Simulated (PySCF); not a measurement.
Isomers of C5H10B2Cl2, from PBE0-D3(BJ)/def2-SVP geometry optimisation, gas phase in PySCF. One conformer each, no zero-point energy, no frequencies.

**Question.** Which isomer lies lower at this level?
A. `[Cl:1][B:2]([Cl:3])[C@@H:4]1[BH:5][CH2:6][CH2:7][CH2:8][CH2:9]1` with Cl1–B2–C4–B5 110°, B2–C4–B5–C6 -115°, C4–B5–C6–C7 -16°, B5–C6–C7–C8 38°, C6–C7–C8–C9 -60°: A = 1783, B = 765.3, C = 621.8 MHz, dipole 1.71 D
B. `[Cl:1][B:2]([Cl:3])[C@@H:4]1[CH2:5][BH:6][CH2:7][CH2:8][CH2:9]1` with Cl1–B2–C4–C5 21°, B2–C4–C5–B6 -73°, C4–C5–B6–C7 -31°, C5–B6–C7–C8 25°, B6–C7–C8–C9 -35°: A = 1680, B = 898.2, C = 759.2 MHz, dipole 1.45 D

**Answer.** A. That is `ClB(Cl)[C@@H]1BCCCC1`, 3.5 kcal/mol below the other.

| SMILES | mapped SMILES | E (Eh) | relative (kcal/mol) | relative (kJ/mol) | dipole (D) |
| --- | --- | --- | --- | --- | --- |
| ClB(Cl)[C@@H]1BCCCC1 | [Cl:1][B:2]([Cl:3])[C@@H:4]1[BH:5][CH2:6][CH2:7][CH2:8][CH2:9]1 | -1165.70242 | 0.0 | 0.0 | 1.71 |
| ClB(Cl)[C@@H]1CBCCC1 | [Cl:1][B:2]([Cl:3])[C@@H:4]1[CH2:5][BH:6][CH2:7][CH2:8][CH2:9]1 | -1165.69689 | 3.5 | 14.5 | 1.45 |

Run times: of two timed runs behind this (PBE0-D3(BJ)/def2-SVP geometry optimisation; inputs of 19 atoms), the shorter needed 3.1 min of wall time and the longer 3.4 min, on one thread of Arm Neoverse N1 or Intel Xeon 6975P-C. The hosts were shared, so the times are rough.
